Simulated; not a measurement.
All-electron atom: Am91+ in [He] 2s2.

Method: Dirac Kohn-Sham, PBE, spin-unpolarised, spherical densities, finite nucleus; Fermi nuclear charge, rms radius 5.9048 fm; computed with a radial shooting solver on a logarithmic mesh with Libxc functionals.

Energy parts (hartree):
part                       energy
total                 -12999.3610
kinetic                18077.1653
electron-nucleus      -31262.9188
Hartree                  287.3796
exchange-correlation    -100.9871

Orbitals (lengths in bohr, moments of r in powers of bohr; r(max) is where P^2 peaks):
| orbital | occ. | eigenvalue (hartree) | <1/r> | <r> | r(max) | <r^4> | small-component weight |
|---|---|---|---|---|---|---|---|
| 1s1/2 | 2 | -5083.672 | 130.1 | 0.01297 | 0.007650 | 1.620e-07 | 1.38e-01 |
| 2s1/2 | 2 | -1285.897 | 34.49 | 0.05189 | 0.04518 | 0.00001871 | 3.48e-02 |
| 2p1/2 | 0 | -1274.660 | 34.43 | 0.04145 | 0.03162 | 0.00001013 | 3.47e-02 |
| 2p3/2 | 0 | -1092.454 | 24.71 | 0.05131 | 0.04047 | 0.00001952 | 2.96e-02 |
| 3s1/2 | 0 | -543.3750 | 14.02 | 0.1242 | 0.1197 | 0.0004683 | 1.47e-02 |
| 3d3/2 | 0 | -483.8083 | 11.08 | 0.1071 | 0.09123 | 0.0002910 | 1.30e-02 |
| 3d5/2 | 0 | -470.9026 | 10.49 | 0.1117 | 0.09536 | 0.0003321 | 1.27e-02 |

The highest occupied level is 2s1/2 at -34991 eV. For comparison, the ionisation energy in NIST's Atomic Spectra Database is 35100 eV (theoretical). In exact Kohn-Sham theory the highest level is minus the ionisation energy; the functional's error, spin-orbit coupling or QED terms that a run lacks, the filling of open shells and the uncertainty of a tabulated value can all part the two. The density falls to 0.001 e/bohr^3 at r = 0.22 bohr.

Run on one thread of a shared host, so times are rough (Arm Neoverse V2): 0.03 s of CPU time, 0.03 s wall, 11 iterations on 2189 mesh points.
